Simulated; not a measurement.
Reactions of `CO[SiH2]CS`.

Calculated with an electronic-structure code (gas phase, PBE0-D4/def2-TZVP geometries, no zero-point term in ΔE). CCSD(T)/CBS is the MP2 limit (def2-TZVPP, def2-QZVPP) plus CCSD(T) − MP2 in def2-TZVPP, frozen cores. This one scheme is used for every species, atoms too. Functionals use def2-TZVPP. Open shells (•) are unrestricted, without spin–orbit coupling. Spin–orbit coupling would lower the free atoms: a little for C, O, S, Si. def2 core potentials past Kr. Bonds to Sn, Zn are less sure, by a few kJ/mol each and by 10 to 20 or more in all where they break to atoms, as the def2 sets lack core-valence functions. Scalar relativity is left out up to krypton. Each species was taken in one conformer, which may not be the lowest.

| reaction | r2SCAN-D4 (kJ/mol) | CCSD/CBS(def2) (kJ/mol) | CCSD(T)/CBS(def2) (kJ/mol) |
| --- | --- | --- | --- |
| `CO[SiH2]CS` → `[SiH3]OCCS` | 32 | 28 | 28 |
| `CO[SiH2]CS` + `C=CCC[SiH3]` → `CO[SiH2]C[SiH3]` + `C=CCCS` | -20 | -20 | -20 |
| `CO[SiH2]CS` + `F[SiH2][SnH3]` → `CO[SiH2][SnH3]` + `F[SiH2]CS` | -3 | -3 | -3 |
| `CO[SiH2]CS` + `[CH3][Zn][NH2]` → `CO[SiH2]N` + `[CH3][Zn][CH2]S` | -27 | -27 | -26 |
| `CO[SiH2]CS` + H–F → `CO[SiH2]CF` + H₂S | 53 | 62 | 65 |
| `CO[SiH2]CS` → `[CH2]` (triplet) + `CO[SiH2]S` | 339 | 351 | 363 |
| `CO[SiH2]CS` → 2 C• + 8 H• + O• + S• + Si• | 4631 | 4572 | 4632 |

Largest T1 diagnostic: 0.014, for `[CH3][Zn][NH2]`.

Wall-clock times of runs on species here (2 to 15 atoms): PBE0-D4/def2-TZVPP single point (16 runs), 0.15 to 4.9 s each on 2 to 4 threads, plus one NVIDIA H100 GPU for one of the runs; CCSD(T)/def2-TZVPP single point (14 runs), 0.25 s to 14 min each on 2 to 4 threads, plus one NVIDIA H100 GPU for 3 of the runs. They ran on various AMD EPYC and Arm Neoverse processors (where recorded). Some hosts and some GPUs were shared, and the program was a development build.
